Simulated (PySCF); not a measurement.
[Ti(F)2(CH3)2], neutral singlet in the gas phase. 

Cartesian coordinates (Å):
```xyz
11

Ti     0.0449    -0.0204    -0.0316
F      0.7456    -1.0205    -1.2882
F     -1.5991    -0.4405     0.4028
C      1.2203    -0.1297     1.6559
H      1.1881    -1.1494     2.0979
H      0.8356     0.6033     2.3996
H      2.2703     0.1241     1.3914
C      0.1062     1.9519    -0.6247
H      1.1716     2.2508    -0.7434
H     -0.3725     2.5845     0.1549
H     -0.4231     2.0972    -1.5916
```
Charge 0, spin multiplicity 1.

All levels are single points at this geometry (BP86-D3(BJ)/def2-SVP); Pople sets use spherical d functions. Orbital energies aren't observables, and empty levels follow the basis.

M06-2X/6-31G* (LANL2DZ on Ti) in PySCF gives HOMO (eV) = -9.63.

### Question
Estimate the HOMO (eV) from each of these levels: PBE-D3(BJ)/def2-TZVP in PySCF; TPSSh-D3(BJ)/def2-TZVP in PySCF; B3LYP/6-31G* (LANL2DZ on Ti) in PySCF; HF/3-21G in PySCF; HF/6-31G* (LANL2DZ on Ti) in PySCF.

### Answer

```
level                                  HOMO (eV)
-------------------------------------  ---------
PBE-D3(BJ)/def2-TZVP in PySCF              -6.85
TPSSh-D3(BJ)/def2-TZVP in PySCF            -7.54
B3LYP/6-31G* (LANL2DZ on Ti) in PySCF      -8.03
HF/3-21G in PySCF                         -11.66
HF/6-31G* (LANL2DZ on Ti) in PySCF        -11.64
```
